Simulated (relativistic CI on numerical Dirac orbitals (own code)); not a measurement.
**Radial parameters of Hs LXXXIII**

Calculated at this level of theory: Dirac-Coulomb-Breit CI, orbitals from a KLI potential per configuration, QED by a radiative potential, unscaled Slater integrals (own radial code, finite nucleus).

Slater integrals F^k, G^k are unscaled and averaged over j, outside the closed core [Ne]; ζ comes from projecting the Hamiltonian with its Breit term on Σ l·s of the shell.

- 3s2 3p6 3d8: F^2(3d,3d) = 940590, F^4(3d,3d) = 606880, ζ(3d) = 1.3117e+06 cm⁻¹; <r>(3d) = 0.1082, <r^2>(3d) = 0.01358 (bohr units).
- 3s2 3p5 3d9: ζ(3p) = 1.2056e+07, F^2(3p,3d) = 828250, G^1(3p,3d) = 890720, G^3(3p,3d) = 588430, ζ(3d) = 1.306e+06 cm⁻¹; <r>(3p) = 0.1164, <r^2>(3p) = 0.01594, <r>(3d) = 0.1082, <r^2>(3d) = 0.01359 (bohr units).
- 3s2 3p4 3d10: F^2(3p,3p) = 808630, ζ(3p) = 1.2057e+07 cm⁻¹; <r>(3p) = 0.1165, <r^2>(3p) = 0.01595 (bohr units).

Problem. Give the Racah parameters of the d shell in 3s2 3p6 3d8.

Solution. B = F²/49 − 5F⁴/441 = 12315 cm⁻¹ and C = 35F⁴/441 = 48165 cm⁻¹.

Averages of the first 10 configurations, taken without configuration mixing, which lowers the lowest level and can move excited configurations by several eV; other configurations of the list can lie among them:

```tsv
Configuration	Parity	States	Average energy above the lowest level (eV)
3s2 3p6 3d8	even	45	336.4
3s2 3p5 3d9	odd	60	1949.5
3s2 3p4 3d10	even	15	3576.0
3s 3p6 3d9	even	20	3889.9
3p6 3d10	even	1	7462.0
3s 3p5 3d10	odd	12	5500.1
3s2 3p6 3d7 4s	even	240	4374.0
3s2 3p6 3d7 4p	odd	720	5112.7
3s2 3p6 3d7 4d	even	1200	5732.8
3s2 3p4 3d9 4s	even	300	7587.1
```

The run behind this took 0.69 s (wall time) on one thread (processor not recorded).
